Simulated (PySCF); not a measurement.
Ligands exchanged one at a time, In Cl-N(CH3)2. All species are isolated molecules in the gas phase. One relaxed conformer stands for each flexible species; it need not be the lowest. Strings in code marks are SMILES.

The four lowest singlet excitations (Tamm–Dancoff). Method: PySCF with TPSSh-D3(BJ)/def2-TZVP // PBE0-D3(BJ)/def2-SVP. Excitations are Tamm–Dancoff values on a coarser integration grid. The basis has no diffuse functions, so Rydberg states are missing or too high.

```json
[
 {"state": "S1", "energy (eV)": "3.42", "wavelength (nm)": "363", "oscillator strength": "0.013"},
 {"state": "S2", "energy (eV)": "3.42", "wavelength (nm)": "363", "oscillator strength": "0.013"},
 {"state": "S3", "energy (eV)": "4.12", "wavelength (nm)": "301", "oscillator strength": "0.033"},
 {"state": "S4", "energy (eV)": "4.32", "wavelength (nm)": "287", "oscillator strength": "0.099"}
]
```

Q: Which member gives these states?
A) `[Cl][In]([Cl])[Cl]`
B) `C[N](C)[In]([Cl])[Cl]` (C–N–In–Cl torsion 180°)
C) `C[N](C)[In]([N](C)C)[N](C)C`
D) `C[N](C)[In]([Cl])[N](C)C` (C–N–In–Cl torsion -4°, Cl–In–N–C torsion 4°)

A: C, `C[N](C)[In]([N](C)C)[N](C)C`
